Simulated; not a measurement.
Values are calculated unless marked as measured or tabulated.
Yb3+, configuration [Xe] 4f13.

Level of theory: Dirac Kohn-Sham, LDA (Slater exchange, Perdew-Wang correlation), spin-unpolarised, spherical densities, point nucleus; open shells fill j = l - 1/2 first (a radial shooting solver on a logarithmic mesh with Libxc functionals).

Energy parts (eV):
| part | energy |
|---|---|
| total | -382745.41 |
| kinetic | 425205.64 |
| electron-nucleus | -948573.88 |
| Hartree | 148373.78 |
| exchange-correlation | -7750.94 |

Orbitals (lengths in bohr, moments of r in powers of bohr):
| orbital | occ. | eigenvalue (eV) | <1/r> |
|---|---|---|---|
| 1s1/2 | 2 | -61148.34 | 80.61 |
| 2s1/2 | 2 | -10383.11 | 19.46 |
| 2p1/2 | 2 | -9907.789 | 19.43 |
| 2p3/2 | 4 | -8861.900 | 16.68 |
| 3s1/2 | 2 | -2366.431 | 7.128 |
| 3p1/2 | 2 | -2156.383 | 7.047 |
| 3p3/2 | 4 | -1934.482 | 6.340 |
| 3d3/2 | 4 | -1575.986 | 6.231 |
| 3d5/2 | 6 | -1527.470 | 6.061 |
| 4s1/2 | 2 | -492.3720 | 2.989 |
| 4p1/2 | 2 | -407.4036 | 2.880 |
| 4p3/2 | 4 | -356.8478 | 2.632 |
| 4d3/2 | 4 | -216.8691 | 2.412 |
| 4d5/2 | 6 | -207.6441 | 2.352 |
| 5s1/2 | 2 | -85.9172 | 1.129 |
| 5p1/2 | 2 | -62.1586 | 1.001 |
| 5p3/2 | 4 | -55.4318 | 0.9171 |
| 4f5/2 | 6 | -37.0444 | 1.808 |
| 4f7/2 | 7 | -35.6443 | 1.779 |

The highest occupied level is 4f7/2 at -35.644 eV. The density falls to 0.001 e/bohr^3 at r = 3.08 bohr. For comparison, the ionisation energy in NIST's Atomic Spectra Database is 43.61 eV (semi-empirical). In exact Kohn-Sham theory the highest level is minus the ionisation energy, but local and semilocal functionals leave it too shallow, through self-interaction and a potential that decays too fast; potentials with the right tail come closer. Summed over all electrons, <r^2> = 32.35 bohr^2, which gives a Langevin (diamagnetic) susceptibility term of -25.6 x 10^-6 cm^3/mol.

Beside tabulated values, note that spin-unpolarised runs miss the spin-polarisation part of the exchange energy of open shells.

The calculation behind this took 0.17 s of wall time on one thread (processor not recorded).
